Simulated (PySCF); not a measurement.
Worked example: dipole moment from atomic charges

Al(H)2(Cl)(OH2) (AlClH₄O), SMILES O.[Cl][AlH2] (of its parts, which are bonded in the computed structure), neutral, multiplicity 1. Atoms are numbered in the order given.

```xyz
7

Al     0.9492    -0.2303     0.0035
H      1.5079    -0.8230     1.3781
H      1.8647     0.0465    -1.2643
Cl    -1.1157    -0.7302    -0.4502
O      0.4101     1.6110     0.6694
H     -0.5585     1.6078     0.5058
H      0.5315     1.6877     1.6345
```
Charge 0, spin multiplicity 1.

Geometry optimised at PBE-D3(BJ)/def2-TZVP.

Charges (e) from r2SCAN/def2-TZVPD run with PySCF:

```
atom     IAO  ESP fit
----  ------  -------
Al1    0.726    0.690
H2    -0.245   -0.283
H3    -0.234   -0.246
Cl4   -0.436   -0.370
O5    -0.613   -0.532
H6     0.400    0.347
H7     0.402    0.394
```

The dipole moment of the full density is 4.17 D.

### Question
What dipole moment does each set of point charges give, and which comes closer to that of the density?

### Answer

μ = Σ q r, and 1 e Å = 4.8032 D.
IAO: Σ q r = (0.109, 0.676, 0.606) e Å, |μ| = 4.39 D.
ESP fit: Σ q r = (-0.020, 0.699, 0.553) e Å, |μ| = 4.28 D.
ESP fit comes closer in size. Point charges leave out the atoms' own dipoles (lone pairs, polarised bonds); fits to the potential absorb them, partitions of the density don't.
